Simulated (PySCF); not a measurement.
The PySCF input:
```python
from pyscf import gto, scf, dft

mol = gto.Mole()
mol.atom = '''
    C    -0.00144414    0.73000800   -0.35995311
    O    -0.00748305    0.00189188    0.82965293
    C     0.00790651   -0.73164183   -0.35653572
    H     0.91359944    1.26850639   -0.57927564
    H    -0.91922625    1.25674262   -0.59577996
    H    -0.90305435   -1.27117243   -0.58986961
    H     0.92977134   -1.25940866   -0.57336529
'''
mol.basis = '6-31g'
mol.verbose = 4
mol.build()

mf = dft.RKS(mol)
mf.xc = 'bp86'
mf.kernel()
mf.analyze()
```

Task: Predict the nuclear repulsion energy from PySCF with BP86/6-31G.

Result: 76.2985 Eh

Task: What is the computed number of basis functions (BP86/6-31G)?

Result: 35

Task: Predict the dipole moment from BP86/6-31G.

Result: 2.03 D

Task: Estimate the HOMO energy that BP86/6-31G returns for this input.

Result: -5.92 eV
